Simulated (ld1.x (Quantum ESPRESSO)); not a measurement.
## astatine (At) RRKJ: all-electron and pseudo phase curves

* Element: At (Z = 85)
* Generator: ld1.x (Quantum ESPRESSO) 7.5
* Type: norm-conserving RRKJ (Kleinman–Bylander form)
* Functional: LDA (PZ)
* Relativity: fully relativistic
* Frozen core: [Xe] 4f14 5d10
* Valence charge: 7
* Reference configuration: 6s2 6p5
* Partial waves: 6p (bound): rc 1.65 bohr; 6s (bound): rc 1.35 bohr
* Local potential: the s channel
* Core correction: a·sin(br)/r model core inside 0.95 bohr

Open shells are filled in proportion to 2j + 1 (rel_dist='average').

The phase is arctan(r·u′/u) with u = r·R(r), unwrapped; energies in Ry, scanned from -3 to 5 Ry. A pole is an energy at which the radial function vanishes at the test radius. The pseudo phase is shifted by a multiple of π to meet the all-electron one at the reference energy, and phase errors are pseudo minus all-electron; the curves can meet again beyond the range given. Levels narrower than the energy grid can be missing from the lists of poles.

Task: For each channel, where are the poles, and over which energies does the pseudopotential scatter like the atom?

Result:

```tsv
channel	radius (bohr)	reference energy (Ry)	poles, all-electron	poles, pseudo	unbroken range about the reference energy with phases within 0.05 rad	phase error 1 Ry above the reference energy (rad)
s	1.80	-1.43	4.25	0.65	below -0.4	-0.047
p1/2	1.80	-0.67	none	none	the whole range	+0.002
p3/2	1.80	-0.45	none	none	below 0.9	-0.020
```

Note: ghost states, extra bound levels that the all-electron valence spectrum of the same l lacks: p1/2 at -1589.6 eV, p3/2 at -921.3 eV. A true bound ghost makes a file unfit for plane-wave use.

Phases in the s channel:

```tsv
E (Ry)	all-electron	pseudo
-3.00	0.869	0.844
-2.52	0.670	0.647
-2.04	0.345	0.332
-1.56	-0.124	-0.125
-1.08	-0.593	-0.600
-0.60	-0.917	-0.951
-0.12	-1.117	-1.193
0.36	-1.243	-1.399
0.84	-1.329	-1.770
1.32	-1.390	-3.775
1.80	-1.436	-4.307
2.28	-1.473	-4.441
2.76	-1.503	-4.510
3.24	-1.528	-4.556
3.72	-1.550	-4.590
4.20	-1.569	-4.618
4.68	-1.586	-4.640
```

The run behind this needed 3.1 s of wall time on one thread (processor not recorded).
